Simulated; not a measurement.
Born–Oppenheimer molecular dynamics of C2H9NOSn (14 atoms, charge 0, multiplicity 1). It starts at the highest image of a converged band. Of that band: Neighbouring images differ by up to 2.3 eV, so the band resolves the path poorly. A vibrational analysis at the climbing image gives one clearly imaginary mode, 961i cm⁻¹: a first-order saddle point.

Theory: RKS PBE-D4/def2-SVP.

```yaml
ensemble: NVE (velocity Verlet)
time_step: 0.5 fs
steps_asked: 200
starting_velocities_drawn_for: 300 K
seed: 8543
```

First frame:

```xyz
14
Properties=species:S:1:pos:R:3
Sn -0.184 0.059 0.311
H 0.726 0.046 1.867
N 2.006 0.059 0.636
C 2.673 -1.220 0.669
H 1.967 -2.013 1.006
H 3.056 -1.534 -0.334
H 3.542 -1.219 1.369
C 2.859 1.188 0.351
H 3.273 1.157 -0.690
H 2.299 2.140 0.456
H 3.732 1.234 1.045
H -0.470 1.505 -0.641
O -0.574 -1.392 -1.061
H -0.613 -2.256 -0.607
```

What does the run give?

The run went to its last step.

- steps done: 200
- time covered: 100 fs
- mean temperature over the second half: 876 K
- spread of the potential energy over the second half: 31.3 meV per atom
- mean potential energy of the second half above the start: -64.0 meV per atom

The conserved energy stayed within 2.1 meV per atom of its start (net change -1.5 meV per atom), so there is no drift, though single steps change it by up to 34 meV in the whole system, a sign of fast motions only just resolved. The kinetic energy rose, since the run started high on the potential surface and went downhill. It ends in pieces (C2H7N + H2OSn), so much of that is their flight and rotation, not heat. A run of 0.1 ps of so small a system gives no equilibrium averages. The orbitals stay closed-shell, which can raise the energy where a bond breaks towards radicals; this wasn't checked here.

What happens to the structure?

Between its relaxed ends the band would form H2–N3 and break Sn1–H2. These pairs go: H2–N3 1.78 → 1.01 Å, Sn1–H2 1.80 → 3.51 Å. In the last frame they stand as after the step (other bonds may differ from the relaxed reactants and products). These pairs come and go: their bonding changes 18 times, last at 98 of 100 fs, so the outcome isn't settled. Also parted: Sn1–N3 2.21 → 3.01 Å. It ends as C2H7N + H2OSn. Pairs count as bonded within 1.25 times the sum of covalent radii (0.12 Å more for H–H). The details hang on the random start.

How do temperature and energy run in time?


| time (fs) | T (K) | potential energy less start (eV) | conserved less start (meV/atom) |
| --- | --- | --- | --- |
| 0 | 300 | 0.000 | 0.00 |
| 5 | 292 | 0.014 | 0.08 |
| 10 | 1043 | -1.163 | -0.68 |
| 15 | 903 | -0.936 | -0.07 |
| 20 | 782 | -0.746 | 0.13 |
| 25 | 1385 | -1.703 | -1.45 |
| 30 | 655 | -0.547 | 0.26 |
| 35 | 688 | -0.583 | 1.36 |
| 40 | 552 | -0.388 | 0.25 |
| 45 | 1114 | -1.278 | -1.09 |
| 50 | 796 | -0.767 | 0.19 |
| 55 | 1328 | -1.608 | -1.01 |
| 60 | 908 | -0.944 | -0.11 |
| 65 | 824 | -0.813 | 0.01 |
| 70 | 1262 | -1.511 | -1.34 |
| 75 | 531 | -0.356 | 0.22 |
| 80 | 688 | -0.587 | 1.03 |
| 85 | 571 | -0.417 | 0.26 |
| 90 | 719 | -0.636 | 1.03 |
| 95 | 697 | -0.612 | 0.21 |
| 100 | 1222 | -1.451 | -1.54 |

Run time: 2.9 min on 4 threads of Intel(R) Xeon(R) 6975P-C (Granite Rapids), on a shared host, peak memory 0.2 GiB.
